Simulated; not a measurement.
One change: `C[SiH2][AlH][O][SiH3]` becomes `C[SiH2][AlH][OH]`.

PBE0-D4/def2-TZVP geometries, multiplicity 1. Each molecule was computed in one conformer, which needn't be the lowest.

```
                                        property  `C[SiH2][AlH][O][SiH3]`
             LUMO energy (B3LYP/def2-TZVPP) / eV                    -1.65
           LUMO energy (ωB97M-V/def2-TZVPP) / eV                     0.15
             HOMO energy (B3LYP/def2-TZVPP) / eV                    -7.08
              HOMO energy (PBE0/def2-TZVPP) / eV                    -7.27
            HOMO–LUMO gap (PBE0/def2-TZVPP) / eV                     5.79
size of the dipole moment (B3LYP/def2-TZVPP) / D                     0.73
```

(1) What does the change do to each property? (Estimate.)

Results:

(1) The program gave:
| property | `C[SiH2][AlH][OH]` | shift |
| --- | --- | --- |
| LUMO energy (B3LYP/def2-TZVPP) / eV | -1.42 | 0.23 |
| LUMO energy (ωB97M-V/def2-TZVPP) / eV | 0.40 | 0.25 |
| HOMO energy (B3LYP/def2-TZVPP) / eV | -7.10 | -0.02 |
| HOMO energy (PBE0/def2-TZVPP) / eV | -7.28 | -0.01 |
| HOMO–LUMO gap (PBE0/def2-TZVPP) / eV | 6.04 | 0.25 |
| size of the dipole moment (B3LYP/def2-TZVPP) / D | 0.88 | 0.15 |

Dipoles are sizes alone; their direction can turn.

B3LYP here is the variant with VWN-RPA as its local correlation; programs differ in this.

Positive LUMOs are unbound, so they and the gaps depend on the basis.

Wall-clock times of runs on species here (11 to 14 atoms): PBE0-D4/def2-TZVPP single point (2 runs), 3.2 to 3.4 s each on 2 to 4 threads; B97M-V/def2-TZVPP single point, 8.5 s on 2 threads; PBE0-D4/def2-TZVP relaxation (2 runs), 29 s to 2.2 min each on 2 to 4 threads; PBE0-D4/def2-TZVP vibrational analysis, 2.4 min on 2 threads. The processor was Intel Xeon Platinum 8488C. The hosts were shared with other jobs. The program was a development build.
